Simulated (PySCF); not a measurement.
PySCF input file for CHCl₂, SMILES Cl[CH]Cl, multiplicity 2, PBE0/def2-TZVPD. Geometry: PBE0-D3(BJ)/def2-TZVP. The isomer is the one that the SMILES or the coordinates give; other isomers of the formula were not compared.

```python
import numpy as np
from pyscf import gto, scf, dft, lo
from pyscf.data import radii
from pyscf.prop.polarizability import uks as pol

mol = gto.M(
    atom='''
    Cl    0.00803239   -0.16950610   -1.46086292
    C    -0.08264319    0.67534541    0.00000000
    Cl    0.00803239   -0.16950610    1.46086291
    H     0.22275771    1.71113503   -0.00000000
    ''',
    basis='def2-TZVPD',
    charge=0,
    spin=1,
    max_memory=1600,
    verbose=4,
)
mf = dft.UKS(mol, xc='pbe0').density_fit(auxbasis='def2-universal-jkfit')
mf.grids.level = 3
mf.conv_tol = 1e-10
mf.max_cycle = 100
mf.kernel()
fine, coarse = mf.grids, dft.Grids(mol).set(level=1).build(with_non0tab=True)
for _ in range(3):  # follow internal instabilities
    mf.grids = coarse
    mo, _, stable, _ = mf.stability(return_status=True, nroots=4)
    mf.grids = fine
    if stable:
        break
    mf.kernel(mf.make_rdm1(mo, mf.mo_occ))
mf.analyze()

# [left out here: the lines that compute and print the populations, bond orders and multipoles]
```

It prints:

```
PySCF version 2.14.0

[INPUT] verbose = 4
[INPUT] num. atoms = 4
[INPUT] num. electrons = 41
[INPUT] charge = 0
[INPUT] spin (= nelec alpha-beta = 2S) = 1
[INPUT] symmetry False subgroup None
[INPUT] Mole.unit = angstrom
[INPUT] Symbol           X                Y                Z      unit          X                Y                Z       unit  Magmom
[INPUT]  1 Cl     0.008032390000  -0.169506100000  -1.460862920000 AA    0.015179017226  -0.320320105443  -2.760630824332 Bohr   0.0
[INPUT]  2 C     -0.082643190000   0.675345410000   0.000000000000 AA   -0.156172995160   1.276217864382   0.000000000000 Bohr   0.0
[INPUT]  3 Cl     0.008032390000  -0.169506100000   1.460862910000 AA    0.015179017226  -0.320320105443   2.760630805435 Bohr   0.0
[INPUT]  4 H      0.222757710000   1.711135030000   0.000000000000 AA    0.420951064035   3.233576568849   0.000000000000 Bohr   0.0

nuclear repulsion = 126.684941820163
number of shells = 50
number of NR pGTOs = 207
number of NR cGTOs = 138
basis = def2-TZVPD
ecp = {}


******** <class 'pyscf.df.df_jk.DFUKS'> ********
method = DFUKS
initial guess = minao
damping factor = 0
level_shift factor = 0
DIIS = <class 'pyscf.scf.diis.CDIIS'>
diis_start_cycle = 1
diis_space = 8
diis_damp = 0
SCF conv_tol = 1e-10
SCF conv_tol_grad = None
SCF max_cycles = 100
direct_scf = False
number electrons alpha = 21  beta = 20
XC library pyscf.dft.libxc version 7.1.2
    S. Lehtola, C. Steigemann, M. J. T. Oliveira, and M. A. L. Marques,  SoftwareX 7, 1–5 (2018)
XC functionals = pbe0
    C. Adamo and V. Barone,  J. Chem. Phys. 110, 6158 (1999)
    M. Ernzerhof and G. E. Scuseria,  J. Chem. Phys. 110, 5029 (1999)
radial grids:
    Treutler-Ahlrichs [JCP 102, 346 (1995); DOI:10.1063/1.469408] (M4) radial grids

becke partition: Becke, JCP 88, 2547 (1988); DOI:10.1063/1.454033
pruning grids: <function nwchem_prune>
grids dens level: 3
symmetrized grids: False
atomic radii adjust function: <function treutler_atomic_radii_adjust>
small_rho_cutoff = 0
Set gradient conv threshold to 1e-05
tot grids = 61688
******** <class 'pyscf.df.df.DF'> ********
auxbasis = def2-universal-jkfit
init E= -959.057825136372
  alpha nocc = 21  HOMO = -0.160103711828206  LUMO = -0.0376741445782827
  beta  nocc = 20  HOMO = -0.357567097504066  LUMO = -0.160103711828206

WARN: HOMO -0.160103711828206 >= LUMO -0.160103711828206

cycle= 1 E= -958.725110901624  delta_E= 0.333  |g|= 0.169  |ddm|= 1.16
  alpha nocc = 21  HOMO = -0.244905660556665  LUMO = -0.0076798823225237
  beta  nocc = 20  HOMO = -0.332748521748244  LUMO = -0.11233205545545
  HOMO = -0.244905660557  LUMO = -0.112332055455  gap/eV = 3.60751
cycle= 2 E= -958.713881843979  delta_E= 0.0112  |g|= 0.233  |ddm|= 0.328
  alpha nocc = 21  HOMO = -0.222352697198396  LUMO = 0.00384653299578888
  beta  nocc = 20  HOMO = -0.340007794034504  LUMO = -0.0804470225549743
  HOMO = -0.222352697198  LUMO = -0.080447022555  gap/eV = 3.86145
cycle= 3 E= -958.740296392197  delta_E= -0.0264  |g|= 0.0306  |ddm|= 0.168
  alpha nocc = 21  HOMO = -0.231985477413868  LUMO = 0.0019311668906027
  beta  nocc = 20  HOMO = -0.344302173655842  LUMO = -0.0824684993601075
  HOMO = -0.231985477414  LUMO = -0.0824684993601  gap/eV = 4.06856
cycle= 4 E= -958.740832452792  delta_E= -0.000536  |g|= 0.00856  |ddm|= 0.0361
  alpha nocc = 21  HOMO = -0.231316376778384  LUMO = 0.003341726709578
  beta  nocc = 20  HOMO = -0.341977201424799  LUMO = -0.0791874906030614
  HOMO = -0.231316376778  LUMO = -0.0791874906031  gap/eV = 4.13964
cycle= 5 E= -958.740887059267  delta_E= -5.46e-05  |g|= 0.00441  |ddm|= 0.0124
  alpha nocc = 21  HOMO = -0.232441471834129  LUMO = 0.00313237891717214
  beta  nocc = 20  HOMO = -0.342522693286044  LUMO = -0.0788406623864191
  HOMO = -0.232441471834  LUMO = -0.0788406623864  gap/eV = 4.17969
cycle= 6 E= -958.740901833205  delta_E= -1.48e-05  |g|= 0.000831  |ddm|= 0.00659
  alpha nocc = 21  HOMO = -0.23258577048697  LUMO = 0.0031250318337632
  beta  nocc = 20  HOMO = -0.342548865961003  LUMO = -0.0787211916314661
  HOMO = -0.232585770487  LUMO = -0.0787211916315  gap/eV = 4.18687
cycle= 7 E= -958.740902838583  delta_E= -1.01e-06  |g|= 0.000453  |ddm|= 0.002
  alpha nocc = 21  HOMO = -0.232577005981625  LUMO = 0.00314700060528794
  beta  nocc = 20  HOMO = -0.342516943726752  LUMO = -0.0786766409053463
  HOMO = -0.232577005982  LUMO = -0.0786766409053  gap/eV = 4.18784
cycle= 8 E= -958.740902982587  delta_E= -1.44e-07  |g|= 8.03e-05  |ddm|= 0.000567
  alpha nocc = 21  HOMO = -0.232577760727754  LUMO = 0.00314601023363009
  beta  nocc = 20  HOMO = -0.342520997352738  LUMO = -0.0786862334365281
  HOMO = -0.232577760728  LUMO = -0.0786862334365  gap/eV = 4.18760
cycle= 9 E= -958.740902989879  delta_E= -7.29e-09  |g|= 1.92e-05  |ddm|= 0.000172
  alpha nocc = 21  HOMO = -0.232577689567556  LUMO = 0.00314600385126346
  beta  nocc = 20  HOMO = -0.342521737028545  LUMO = -0.0786876719518688
  HOMO = -0.232577689568  LUMO = -0.0786876719519  gap/eV = 4.18756
[...]
spin_pop of  2 Cl 5dxy      0.00029
spin_pop of  2 Cl 5dyz      0.00001
spin_pop of  2 Cl 5dz^2     0.00001
spin_pop of  2 Cl 5dxz      0.00038
spin_pop of  2 Cl 5dx2-y2    0.00000
spin_pop of  2 Cl 4f-3     -0.00001
spin_pop of  2 Cl 4f-2      0.00001
spin_pop of  2 Cl 4f-1     -0.00001
spin_pop of  2 Cl 4f+0     -0.00003
spin_pop of  2 Cl 4f+1     -0.00002
spin_pop of  2 Cl 4f+2     -0.00001
spin_pop of  2 Cl 4f+3     -0.00001
spin_pop of  3 H 1s       -0.02376
spin_pop of  3 H 2s       -0.00014
spin_pop of  3 H 3s        0.00011
spin_pop of  3 H 2px       0.00122
spin_pop of  3 H 2py       0.00006
spin_pop of  3 H 2pz       0.00002
spin_pop of  3 H 3px       0.00055
spin_pop of  3 H 3py      -0.00004
spin_pop of  3 H 3pz       0.00002
 ** Mulliken Spin Density (per atom)  **
spin density of  0 Cl =      0.09012
spin density of  1 C =      0.84172
spin density of  2 Cl =      0.09012
spin density of  3 H =     -0.02196
 ** Mulliken pop alpha/beta on meta-lowdin orthogonal AOs **
 ** Mulliken pop       alpha | beta **
pop of  0 Cl 1s        1.00000 | 1.00000
pop of  0 Cl 2s        0.99987 | 0.99987
pop of  0 Cl 3s        0.92471 | 0.92390
pop of  0 Cl 4s        0.00193 | 0.00164
pop of  0 Cl 5s        0.00031 | 0.00027
pop of  0 Cl 6s        0.00017 | 0.00015
pop of  0 Cl 2px       0.99997 | 0.99997
pop of  0 Cl 2py       0.99997 | 0.99997
pop of  0 Cl 2pz       0.99996 | 0.99996
pop of  0 Cl 3px       0.99427 | 0.89034
pop of  0 Cl 3py       0.88873 | 0.89181
pop of  0 Cl 3pz       0.69605 | 0.71492
pop of  0 Cl 4px       0.00162 | 0.00046
pop of  0 Cl 4py       0.00192 | 0.00193
pop of  0 Cl 4pz       0.00266 | 0.00268
pop of  0 Cl 5px       0.00011 | 0.00006
pop of  0 Cl 5py       0.00016 | 0.00016
pop of  0 Cl 5pz       0.00021 | 0.00019
pop of  0 Cl 6px       0.00004 | 0.00003
pop of  0 Cl 6py       0.00009 | 0.00009
pop of  0 Cl 6pz       0.00006 | 0.00004
pop of  0 Cl 7px       0.00000 | 0.00000
pop of  0 Cl 7py       0.00004 | 0.00003
pop of  0 Cl 7pz       0.00003 | 0.00002
pop of  0 Cl 3dxy      0.00241 | 0.00070
pop of  0 Cl 3dyz      0.00329 | 0.00354
pop of  0 Cl 3dz^2     0.00306 | 0.00304
pop of  0 Cl 3dxz      0.00535 | 0.00201
pop of  0 Cl 3dx2-y2    0.00051 | 0.00046
pop of  0 Cl 4dxy      0.00015 | 0.00003
pop of  0 Cl 4dyz      0.00012 | 0.00012
pop of  0 Cl 4dz^2     0.00022 | 0.00021
pop of  0 Cl 4dxz      0.00012 | 0.00003
pop of  0 Cl 4dx2-y2    0.00010 | 0.00009
pop of  0 Cl 5dxy      0.00029 | 0.00000
pop of  0 Cl 5dyz      0.00013 | 0.00012
pop of  0 Cl 5dz^2     0.00014 | 0.00013
pop of  0 Cl 5dxz      0.00039 | 0.00002
pop of  0 Cl 5dx2-y2    0.00004 | 0.00004
pop of  0 Cl 4f-3      0.00001 | 0.00001
pop of  0 Cl 4f-2      0.00008 | 0.00007
pop of  0 Cl 4f-1      0.00026 | 0.00027
pop of  0 Cl 4f+0      0.00012 | 0.00014
pop of  0 Cl 4f+1      0.00006 | 0.00009
pop of  0 Cl 4f+2      0.00008 | 0.00009
pop of  0 Cl 4f+3      0.00001 | 0.00001
pop of  1 C 1s        0.99995 | 0.99996
pop of  1 C 2s        0.58464 | 0.51762
pop of  1 C 3s        0.00308 | 0.00271
pop of  1 C 4s        0.00066 | 0.00060
pop of  1 C 5s        0.00004 | 0.00004
pop of  1 C 6s        0.00025 | 0.00023
pop of  1 C 2px       0.94570 | 0.21768
pop of  1 C 2py       0.53675 | 0.51049
pop of  1 C 2pz       0.43364 | 0.41596
pop of  1 C 3px       0.00325 | 0.00009
pop of  1 C 3py       0.00204 | 0.00208
pop of  1 C 3pz       0.00253 | 0.00250
pop of  1 C 4px       0.00056 | 0.00024
pop of  1 C 4py       0.00065 | 0.00060
pop of  1 C 4pz       0.00041 | 0.00036
pop of  1 C 3dxy      0.00092 | 0.00128
pop of  1 C 3dyz      0.00244 | 0.00247
pop of  1 C 3dz^2     0.00176 | 0.00213
pop of  1 C 3dxz      0.00127 | 0.00175
pop of  1 C 3dx2-y2    0.00069 | 0.00180
pop of  1 C 4dxy      0.00024 | 0.00002
pop of  1 C 4dyz      0.00002 | 0.00002
pop of  1 C 4dz^2     0.00014 | 0.00012
pop of  1 C 4dxz      0.00002 | 0.00001
pop of  1 C 4dx2-y2    0.00011 | 0.00009
pop of  1 C 5dxy      0.00114 | 0.00021
pop of  1 C 5dyz      0.00005 | 0.00005
pop of  1 C 5dz^2     0.00020 | 0.00016
pop of  1 C 5dxz      0.00012 | 0.00010
pop of  1 C 5dx2-y2    0.00010 | 0.00009
pop of  1 C 4f-3      0.00017 | 0.00033
pop of  1 C 4f-2      0.00002 | 0.00004
pop of  1 C 4f-1      0.00105 | 0.00096
pop of  1 C 4f+0      0.00028 | 0.00039
pop of  1 C 4f+1      0.00039 | 0.00024
pop of  1 C 4f+2      0.00010 | 0.00020
pop of  1 C 4f+3      0.00027 | 0.00029
pop of  2 Cl 1s        1.00000 | 1.00000
pop of  2 Cl 2s        0.99987 | 0.99987
pop of  2 Cl 3s        0.92471 | 0.92390
pop of  2 Cl 4s        0.00193 | 0.00164
pop of  2 Cl 5s        0.00031 | 0.00027
pop of  2 Cl 6s        0.00017 | 0.00015
pop of  2 Cl 2px       0.99997 | 0.99997
pop of  2 Cl 2py       0.99997 | 0.99997
pop of  2 Cl 2pz       0.99996 | 0.99996
pop of  2 Cl 3px       0.99427 | 0.89034
pop of  2 Cl 3py       0.88873 | 0.89181
pop of  2 Cl 3pz       0.69605 | 0.71492
pop of  2 Cl 4px       0.00162 | 0.00046
pop of  2 Cl 4py       0.00192 | 0.00193
pop of  2 Cl 4pz       0.00266 | 0.00268
pop of  2 Cl 5px       0.00011 | 0.00006
pop of  2 Cl 5py       0.00016 | 0.00016
pop of  2 Cl 5pz       0.00021 | 0.00019
pop of  2 Cl 6px       0.00004 | 0.00003
pop of  2 Cl 6py       0.00009 | 0.00009
pop of  2 Cl 6pz       0.00006 | 0.00004
pop of  2 Cl 7px       0.00000 | 0.00000
pop of  2 Cl 7py       0.00004 | 0.00003
pop of  2 Cl 7pz       0.00003 | 0.00002
pop of  2 Cl 3dxy      0.00241 | 0.00070
pop of  2 Cl 3dyz      0.00329 | 0.00354
pop of  2 Cl 3dz^2     0.00306 | 0.00304
pop of  2 Cl 3dxz      0.00535 | 0.00201
pop of  2 Cl 3dx2-y2    0.00051 | 0.00046
pop of  2 Cl 4dxy      0.00015 | 0.00003
pop of  2 Cl 4dyz      0.00012 | 0.00012
pop of  2 Cl 4dz^2     0.00022 | 0.00021
pop of  2 Cl 4dxz      0.00012 | 0.00003
pop of  2 Cl 4dx2-y2    0.00010 | 0.00009
pop of  2 Cl 5dxy      0.00029 | 0.00000
pop of  2 Cl 5dyz      0.00013 | 0.00012
pop of  2 Cl 5dz^2     0.00014 | 0.00013
pop of  2 Cl 5dxz      0.00039 | 0.00002
pop of  2 Cl 5dx2-y2    0.00004 | 0.00004
pop of  2 Cl 4f-3      0.00001 | 0.00001
pop of  2 Cl 4f-2      0.00008 | 0.00007
pop of  2 Cl 4f-1      0.00026 | 0.00027
pop of  2 Cl 4f+0      0.00012 | 0.00014
pop of  2 Cl 4f+1      0.00006 | 0.00009
pop of  2 Cl 4f+2      0.00008 | 0.00009
pop of  2 Cl 4f+3      0.00001 | 0.00001
pop of  3 H 1s        0.40572 | 0.42949
pop of  3 H 2s        0.00309 | 0.00323
pop of  3 H 3s        0.00172 | 0.00160
pop of  3 H 2px       0.00131 | 0.00009
pop of  3 H 2py       0.00067 | 0.00061
pop of  3 H 2pz       0.00061 | 0.00060
pop of  3 H 3px       0.00059 | 0.00004
pop of  3 H 3py       0.00028 | 0.00032
pop of  3 H 3pz       0.00067 | 0.00066
In total            21.00000 | 20.00000
 [note: PySCF takes these on meta-Lowdin orbitals]
 ** Mulliken atomic charges   ( Nelec_alpha | Nelec_beta ) **
charge of  0Cl =      0.03042  (     8.52985      8.43973 )
charge of  1C =     -0.20953  (     3.52562      2.68391 )
charge of  2Cl =      0.03042  (     8.52985      8.43973 )
charge of  3H =      0.14869  (     0.41468      0.43664 )
Dipole moment(X, Y, Z, Debye):  0.27018,  0.87248,  0.00000
Mulliken charges [-0.1666  0.0665 -0.1666  0.2667] spin [ 0.0888  0.8268  0.0888 -0.0045]
lowdin charges [ 0.5565 -1.1214  0.5565  0.0083] spin [0.1617 0.6545 0.1617 0.0222]
meta_lowdin charges [ 0.0304 -0.2095  0.0304  0.1487] spin [ 0.0901  0.8417  0.0901 -0.022 ]
bond order Cl1-C2: Mayer 1.043, Wiberg (Lowdin) 2.466
bond order Cl1-Cl3: Mayer 0.086, Wiberg (Lowdin) 0.442
bond order C2-Cl3: Mayer 1.043, Wiberg (Lowdin) 2.466
bond order Cl1-H4: Mayer 0.005, Wiberg (Lowdin) 0.206
bond order C2-H4: Mayer 0.909, Wiberg (Lowdin) 0.984
bond order Cl3-H4: Mayer 0.005, Wiberg (Lowdin) 0.206
dipole / D [0.2702 0.8725 0.    ] traceless quadrupole (Buckingham) / D A [[-1.7453  0.7411  0.    ]
 [ 0.7411  2.2647  0.    ]
 [ 0.      0.     -0.5193]]
ESP charges [ 0.0125 -0.2462  0.0125  0.2213]
Isotropic polarizability 42.1489936342
Polarizability anisotropy 22.004557665
```

Self-consistency was reached.
